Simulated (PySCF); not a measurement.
All numbers come from PBE0/[Lr Stuttgart RSC 1997 with ECP60, H def2-TZVP], scalar-relativistic core potentials, density fitting, no spin–orbit coupling, PySCF.

```xyz
3
charge 1 multiplicity 1, angstrom
Lr   -0.0005   -0.0090    0.0000
H     0.0671    1.1738    1.4384
H     0.0671    1.1738   -1.4384
```

LrH₂⁺ (singlet), along the line from Lr1 (at 0) through H2 (at 1.864 Å). Core electrons replaced by a potential are absent, the electrostatic potential uses the reduced nuclear charge, and values within about 0.7 Å of such atoms have no physical meaning.

**Question.** Tabulate the fields along this line at 0.75, 0.84, 0.93, 1.02, 1.12, 1.21, 1.30, 1.40, 1.49, 1.58, 1.68, 1.77, 1.96, 2.05, 2.14, 2.24, 2.33, 2.42, 2.52, 2.61, 2.70, 2.80, 2.89, 2.98 Å.

**Answer.** 
```json
{"distance (Å)": "0.75", "electron density (e/Å³)": "3.03", "electron localisation function": "0.386", "electrostatic potential (V)": "58.7"}
{"distance (Å)": "0.84", "electron density (e/Å³)": "1.81", "electron localisation function": "0.343", "electrostatic potential (V)": "42.2"}
{"distance (Å)": "0.93", "electron density (e/Å³)": "1.19", "electron localisation function": "0.313", "electrostatic potential (V)": "31.5"}
{"distance (Å)": "1.02", "electron density (e/Å³)": "0.886", "electron localisation function": "0.323", "electrostatic potential (V)": "24.3"}
{"distance (Å)": "1.12", "electron density (e/Å³)": "0.752", "electron localisation function": "0.418", "electrostatic potential (V)": "19.5"}
{"distance (Å)": "1.21", "electron density (e/Å³)": "0.724", "electron localisation function": "0.627", "electrostatic potential (V)": "16.6"}
{"distance (Å)": "1.30", "electron density (e/Å³)": "0.765", "electron localisation function": "0.85", "electrostatic potential (V)": "15.5"}
{"distance (Å)": "1.40", "electron density (e/Å³)": "0.861", "electron localisation function": "0.96", "electrostatic potential (V)": "16.6"}
{"distance (Å)": "1.49", "electron density (e/Å³)": "1.01", "electron localisation function": "0.992", "electrostatic potential (V)": "20.8"}
{"distance (Å)": "1.58", "electron density (e/Å³)": "1.24", "electron localisation function": "0.998", "electrostatic potential (V)": "30.6"}
{"distance (Å)": "1.68", "electron density (e/Å³)": "1.56", "electron localisation function": "1", "electrostatic potential (V)": "54"}
{"distance (Å)": "1.77", "electron density (e/Å³)": "2.02", "electron localisation function": "1", "electrostatic potential (V)": "130"}
{"distance (Å)": "1.96", "electron density (e/Å³)": "1.82", "electron localisation function": "1", "electrostatic potential (V)": "130"}
{"distance (Å)": "2.05", "electron density (e/Å³)": "1.23", "electron localisation function": "1", "electrostatic potential (V)": "53.6"}
{"distance (Å)": "2.14", "electron density (e/Å³)": "0.834", "electron localisation function": "1", "electrostatic potential (V)": "29.6"}
{"distance (Å)": "2.24", "electron density (e/Å³)": "0.561", "electron localisation function": "1", "electrostatic potential (V)": "18.6"}
{"distance (Å)": "2.33", "electron density (e/Å³)": "0.382", "electron localisation function": "1", "electrostatic potential (V)": "12.8"}
{"distance (Å)": "2.42", "electron density (e/Å³)": "0.262", "electron localisation function": "1", "electrostatic potential (V)": "9.32"}
{"distance (Å)": "2.52", "electron density (e/Å³)": "0.18", "electron localisation function": "1", "electrostatic potential (V)": "7.22"}
{"distance (Å)": "2.61", "electron density (e/Å³)": "0.124", "electron localisation function": "1", "electrostatic potential (V)": "5.89"}
{"distance (Å)": "2.70", "electron density (e/Å³)": "0.087", "electron localisation function": "1", "electrostatic potential (V)": "5.03"}
{"distance (Å)": "2.80", "electron density (e/Å³)": "0.0614", "electron localisation function": "1", "electrostatic potential (V)": "4.46"}
{"distance (Å)": "2.89", "electron density (e/Å³)": "0.0435", "electron localisation function": "1", "electrostatic potential (V)": "4.07"}
{"distance (Å)": "2.98", "electron density (e/Å³)": "0.0309", "electron localisation function": "0.999", "electrostatic potential (V)": "3.79"}
```

On a grid of 0.09 Å the density has a local minimum along the bond near 1.21 Å from Lr, at 0.72 e/Å³, where the ELF is 0.63.

Spin–orbit coupling, left out here, can matter for elements this heavy.
